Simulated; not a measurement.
`NB[SiH](F)Cl` + `N=CO` → `NB/N=C/O` + `F[SiH2]Cl`  (cleavage of the B–Si bond)

Isolated molecules relaxed with PBE0-D4/def2-TZVP; ΔE leaves out vibrations. CBS: MP2 limit from def2 TZ/QZ plus the TZ coupled-cluster correction, frozen cores. This one scheme is used for every species. Functionals use def2-TZVPP. HSE06 is defined as in plane-wave codes. Each species was taken in one conformer, which may not be the lowest.

Q: Is it downhill or uphill in electronic energy at CCSD(T)/CBS, and by how much? (Estimate.)

A: Computed: Downhill: ΔE = -18.4 kcal/mol.

Q: What do these levels give: B97M-V, HSE06-D4, PBE-QIDH, r2SCANh, HSE06, BHLYP, CAM-B3LYP, LC-ωPBE, HF/def2-SVP, SCS-MP2/def2-TZVPP, CCSD(T)/def2-TZVPP, HF/def2-QZVPP? (An estimate is asked.)

A: The calculation gave: B97M-V -19.2, HSE06-D4 -17.5, PBE-QIDH -19.4, r2SCANh -19.3, HSE06 -17.9, BHLYP -21.0, CAM-B3LYP -20.0, LC-ωPBE -17.4, HF/def2-SVP -22.9, SCS-MP2/def2-TZVPP -20.2, CCSD(T)/def2-TZVPP -18.7, HF/def2-QZVPP -23.3 kcal/mol.

Q: What do rigid-rotor, harmonic-oscillator terms from PBE0-D4/def2-TZVP frequencies (298.15 K, 1 bar) make of the CCSD(T)/CBS value? (Best estimate.)

A: The calculation gave: ΔZPE = -1.3 kcal/mol, ΔH = -19.9 kcal/mol, ΔS = -6 J/(mol·K), ΔG = -19.5 kcal/mol.

Largest T1 diagnostic among the species: 0.015.

From PBE to PBE0 (25 % exact exchange), in def2-TZVPP and without D4, ΔE moves by −1.1 kcal/mol. The D4 term adds +0.8 kcal/mol with B3LYP and +0.4 kcal/mol with PBE0; it sums over pairs of atoms, weighted by their polarisabilities, and B3LYP, whose exchange is more repulsive, gets the larger term.

B3LYP here is the variant with VWN-RPA as its local correlation; programs differ in this.

Wall times of runs on species here (5 to 10 atoms): LC-wPBE/def2-TZVPP single point (4 runs), 0.9 to 3.5 s each on 2 to 4 threads; B97M-V/def2-TZVPP single point (4 runs), 3.3 to 14 s each on 2 to 4 threads; MP2/def2-QZVPP single point (2 runs), 25 to 28 s each on 2 to 4 threads; CCSD(T)/def2-QZVPP single point (2 runs), 14 s to 9.2 min each on 2 threads, plus one NVIDIA H100 GPU for one of the runs. They ran on various AMD EPYC and Arm Neoverse processors. The hosts and some GPUs were shared, so the times are rough. The program was a development build.
